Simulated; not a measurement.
Species: At+. Configuration: [Hg] 6p4. Method: scalar-relativistic Kohn-Sham, BLYP, spin-polarised, spherical densities, finite nucleus; open shells are filled with parallel spins first (spin-orbit coupling, left out, can overturn this in heavy ions); Fermi nuclear charge, rms radius 5.5391 fm; computed with a radial shooting solver on a logarithmic mesh with Libxc functionals.

Unscreened Slater integrals over Kohn-Sham orbitals (hartree). They are taken over the spin-up orbitals.

| integral | value |
|---|---|
| F0(6p,6p) | 0.36499 |
| F2(6p,6p) | 0.19807 |
| F0(6p,6s) | 0.40490 |
| G1(6p,6s) | 0.24837 |
| F0(6p,5d) | 0.45071 |
| F2(6p,5d) | 0.14088 |
| G1(6p,5d) | 0.049153 |
| G3(6p,5d) | 0.043259 |
| F0(6s,6s) | 0.46785 |
| F0(6s,5d) | 0.55439 |
| G2(6s,5d) | 0.10749 |
| F0(5d,5d) | 0.80235 |
| F2(5d,5d) | 0.42218 |
| F4(5d,5d) | 0.28395 |

Derived for the open shells (J is the average intra-shell exchange parameter used in DFT+U). 6p: J = F2/5 = 0.03961 hartree.

Time and hardware: the calculation behind this took 0.38 s on one thread (processor not recorded).
